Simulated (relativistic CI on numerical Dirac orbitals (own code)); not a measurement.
# Line list: Electric-dipole lines, Ac LXI

Calculated at this level of theory: Dirac-Coulomb-Breit CI, KLI orbitals optimised for each configuration, model QED (radiative potential, 1s self-energy scaled to tabulated hydrogen-like ionisation energies), unscaled Slater integrals (own radial code, finite nucleus).

Configurations in the expansion (outside the closed core [Ar]): 3d10 4s, 3d10 4p, 3d10 4d, 3d10 4f, 3d10 5s, 3d10 5p, 3d10 5d, 3d10 5f, 3d10 5g, 3d10 6s, 3d9 4s2, 3d10 6p, 3d10 6d, 3d10 6f, 3d9 4s 4p, 3d10 7s, 3d9 4s 4d, 3d10 8s, 3d9 4s 4f, 3d9 4s 5s, 3d9 4s 5p, 3d9 4s 5d, 3d9 4s 5f. Double excitations out of closed p, d and f shells are left out; levels of such configurations are missing from the list, as are those of other unlisted configurations, and high levels can miss mixing partners.

| λ vac (nm) | Lower | Upper | A (s⁻¹) | log gf | S velocity/length |
| --- | --- | --- | --- | --- | --- |
| 0.35028 | 3d10 4s 2S_1/2 [1] | 3d9 4s 4f 2P°_3/2 [123] | 8.76e+14 | 0.81 | 0.93 |
| 0.35052 | 3d10 4s 2S_1/2 [1] | 3d9 4s 4f 2P°_1/2 [122] | 9.20e+14 | 0.53 | 0.93 |
| 0.36537 | 3d10 4s 2S_1/2 [1] | 3d9 4s 4f 2P°_1/2 [107] | 5.12e+14 | 0.31 | 0.93 |
| 0.36540 | 3d10 4s 2S_1/2 [1] | 3d9 4s 4f 2P°_3/2 [106] | 5.23e+14 | 0.62 | 0.93 |
| 0.58674 | 3d10 4d 2D_3/2 [4] | 3d10 6f 2F°_5/2 [28] | 2.12e+13 | -0.18 | 0.96 |
| 0.60112 | 3d10 4d 2D_5/2 [5] | 3d10 6f 2F°_7/2 [29] | 2.23e+13 | -0.01 | 0.97 |
| 0.78894 | 3d10 4p 2P°_3/2 [3] | 3d10 5d 2D_5/2 [12] | 1.83e+13 | 0.01 | 1.00 |
| 0.84651 | 3d10 4d 2D_3/2 [4] | 3d10 5f 2F°_5/2 [13] | 3.37e+13 | 0.34 | 0.99 |
| 0.87447 | 3d10 4d 2D_5/2 [5] | 3d10 5f 2F°_7/2 [14] | 3.66e+13 | 0.53 | 0.99 |
| 0.98609 | 3d10 4f 2F°_5/2 [6] | 3d10 5g 2G_7/2 [15] | 6.37e+13 | 0.87 | 1.00 |
| 0.99113 | 3d10 4p 2P°_3/2 [3] | 3d10 5s 2S_1/2 [8] | 2.20e+13 | -0.19 | 1.00 |
| 0.99587 | 3d10 4f 2F°_7/2 [7] | 3d10 5g 2G_9/2 [16] | 6.52e+13 | 0.99 | 0.99 |
| 1.5188 | 3d10 5p 2P°_3/2 [10] | 3d10 6d 2D_5/2 [27] | 4.67e+12 | -0.01 | 0.99 |
| 1.6086 | 3d10 5d 2D_3/2 [11] | 3d10 6f 2F°_5/2 [28] | 7.83e+12 | 0.26 | 0.99 |
| 1.6558 | 3d10 5d 2D_5/2 [12] | 3d10 6f 2F°_7/2 [29] | 8.76e+12 | 0.46 | 0.99 |
| 1.9440 | 3d10 5p 2P°_3/2 [10] | 3d10 6s 2S_1/2 [18] | 8.19e+12 | -0.03 | 0.99 |
| 2.5659 | 3d9 4s 4p 4P°_5/2 [20] | 3d9 4s 4d 4D_5/2 [52] | 2.24e+12 | 0.12 | 0.97 |
| 2.5755 | 3d9 4s 4p 4P°_5/2 [20] | 3d9 4s 4d 2G_7/2 [51] | 1.84e+12 | 0.17 | 0.97 |
| 2.5936 | 3d9 4s 4p 2F°_5/2 [23] | 3d9 4s 4d 4F_7/2 [56] | 1.79e+12 | 0.16 | 0.99 |
| 2.6138 | 3d9 4s 4p 2F°_5/2 [31] | 3d9 4s 4d 2G_7/2 [72] | 3.18e+12 | 0.42 | 1.00 |
| 2.6173 | 3d9 4s 4p 2F°_7/2 [22] | 3d9 4s 4d 4G_9/2 [54] | 3.18e+12 | 0.51 | 1.00 |
| 2.6275 | 3d10 4p 2P°_1/2 [2] | 3d10 4d 2D_3/2 [4] | 3.23e+12 | 0.13 | 1.01 |
| 2.9582 | 3d9 4s2 2D_5/2 [17] | 3d9 4s 4p 2D°_5/2 [41] | 3.41e+12 | 0.43 | 0.92 |
| 2.9628 | 3d9 4s2 2D_3/2 [25] | 3d9 4s 4p 2D°_3/2 [49] | 3.43e+12 | 0.26 | 0.92 |
| 2.9804 | 3d9 4s2 2D_5/2 [17] | 3d9 4s 4p 2P°_3/2 [40] | 3.36e+12 | 0.25 | 0.91 |
| 2.9834 | 3d9 4s2 2D_3/2 [25] | 3d9 4s 4p 2F°_5/2 [48] | 3.33e+12 | 0.43 | 0.92 |
| 2.9884 | 3d9 4s2 2D_5/2 [17] | 3d9 4s 4p 2F°_7/2 [39] | 3.34e+12 | 0.55 | 0.92 |
| 3.0413 | 3d10 4s 2S_1/2 [1] | 3d10 4p 2P°_3/2 [3] | 2.18e+12 | 0.08 | 0.84 |
| 4.6266 | 3d10 4d 2D_3/2 [4] | 3d10 4f 2F°_5/2 [6] | 5.37e+11 | 0.01 | 1.04 |
| 4.6795 | 3d9 4s 4p 4D°_7/2 [37] | 3d9 4s 4d 4F_9/2 [62] | 6.07e+11 | 0.30 | 0.95 |
| 4.6987 | 3d9 4s 4p 2F°_7/2 [45] | 3d9 4s 4d 2G_9/2 [78] | 7.20e+11 | 0.38 | 0.95 |
| 4.7032 | 3d9 4s 4p 4F°_9/2 [34] | 3d9 4s 4d 4G_11/2 [58] | 7.18e+11 | 0.46 | 0.96 |
| 4.8102 | 3d10 4p 2P°_3/2 [3] | 3d10 4d 2D_5/2 [5] | 6.80e+11 | 0.15 | 1.01 |
| 4.9649 | 3d9 4s 4p 2F°_7/2 [39] | 3d9 4s 4d 2G_9/2 [64] | 5.53e+11 | 0.31 | 1.06 |
| 5.4304 | 3d10 4d 2D_5/2 [5] | 3d10 4f 2F°_7/2 [7] | 3.58e+11 | 0.10 | 1.04 |
| 5.4956 | 3d10 5p 2P°_1/2 [9] | 3d10 5d 2D_3/2 [11] | 1.01e+12 | 0.26 | 1.01 |
| 6.3270 | 3d10 5s 2S_1/2 [8] | 3d10 5p 2P°_3/2 [10] | 6.68e+11 | 0.20 | 1.00 |
| 9.8976 | 3d10 6p 2P°_1/2 [19] | 3d10 6d 2D_3/2 [26] | 3.87e+11 | 0.36 | 1.01 |
| 9.9477 | 3d10 5p 2P°_3/2 [10] | 3d10 5d 2D_5/2 [12] | 2.19e+11 | 0.29 | 1.00 |
| 10.138 | 3d10 5d 2D_3/2 [11] | 3d10 5f 2F°_5/2 [13] | 1.81e+11 | 0.22 | 1.00 |
| 11.386 | 3d10 6s 2S_1/2 [18] | 3d10 6p 2P°_3/2 [21] | 2.53e+11 | 0.29 | 1.00 |
| 11.917 | 3d10 5d 2D_5/2 [12] | 3d10 5f 2F°_7/2 [14] | 1.20e+11 | 0.31 | 1.00 |
| 17.796 | 3d10 6p 2P°_3/2 [21] | 3d10 6d 2D_5/2 [27] | 8.62e+10 | 0.39 | 1.01 |
| 18.467 | 3d10 6d 2D_3/2 [26] | 3d10 6f 2F°_5/2 [28] | 7.25e+10 | 0.35 | 1.01 |
| 21.720 | 3d10 6d 2D_5/2 [27] | 3d10 6f 2F°_7/2 [29] | 4.82e+10 | 0.44 | 1.00 |

Terms are leading LS components. Brackets give the number of a level in order of energy, since labels repeat. The list gives strong lines, with weight on those to low levels, among the lowest 127 of 227 levels, so that lines to higher ones, which can be the strongest, are missing. Levels whose partners in the same complex of configurations lie outside the list can be far off, and so can their lines. Rates are taken at the computed energies, electric ones in the length gauge. A velocity-to-length ratio far from 1 marks an uncertain rate.

At this charge energies of transitions that change n are usually good to better than 1 %, and those within a shell (Δn = 0) to a few per cent.

LS names give the leading component of a level, which can be under half, so a name can repeat, a term be missing and a line seem to break the LS rules.

The calculation behind this needed 1.2 s of wall time on one thread of Intel Xeon Platinum 8559C (Emerald Rapids). The host was shared with other jobs, which can slow a run.
